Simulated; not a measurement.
Reactions of CH6AsNO, SMILES `N[AsH]CO`.

Program: an electronic-structure code. Geometries: PBE0-D4/def2-TZVP. ΔE: electronic, gas phase. CCSD(T)/CBS is the MP2 limit (def2-TZVPP, def2-QZVPP) plus CCSD(T) − MP2 in def2-TZVPP, frozen cores. This one scheme is used for every species, atoms too. For atomizations the MP2-based limit and the directly extrapolated one differ by several kJ/mol either way, and by 10 to 25 for some Ge, Se and Sn compounds, so smaller differences from it don't rank the levels. Open shells (•) are unrestricted, without spin–orbit coupling. Spin–orbit coupling would lower the free atoms: a little for C, O. For As outer-core shells are correlated without core-valence functions, so the limit isn't a true one: a few kJ/mol of doubt a bond, and 10 to 20 or more in all where bonds break to atoms. Scalar relativity is left out up to krypton. Each species was taken in one conformer, which may not be the lowest.

Q: Order these by ΔE at CCSD(T)/CBS, lowest first. (Estimate.)
A. `N[AsH]CO` → As• + C• + 6 H• + N• + O•
B. `N[AsH]CO` + `NBO` → `OBNCO` + `N[AsH2]`
C. `N[AsH]CO` + CH₄ → `CC[AsH]N` + H₂O
D. `N[AsH]CO` + CH₃NH₂ → `CN[AsH]N` + CH₃OH
E. `N[AsH]CO` + H₂O → `N[AsH]O` + CH₃OH
F. `N[AsH]CO` + `[SiH3]NC[SiH2]Cl` → `N[AsH]N[SiH3]` + `OCC[SiH2]Cl`

A: F (-80.5 kJ/mol), C (-55.1 kJ/mol), E (-28.8 kJ/mol), D (-7.0 kJ/mol), B (+21.9 kJ/mol), A (+3298.8 kJ/mol).

Largest T1 diagnostic: 0.012, for `N[AsH]O`.

Wall-clock times of runs on species here (3 to 13 atoms): PBE0-D4/def2-TZVPP single point (14 runs), 0.2 to 6 s each; PBE0-D4/def2-TZVP vibrational analysis (12 runs), 0.8 s to 4.6 min each. They ran on 2 to 4 threads of various AMD EPYC, Arm Neoverse and Intel Xeon processors (where recorded). Some hosts were shared, and the program was a development build.
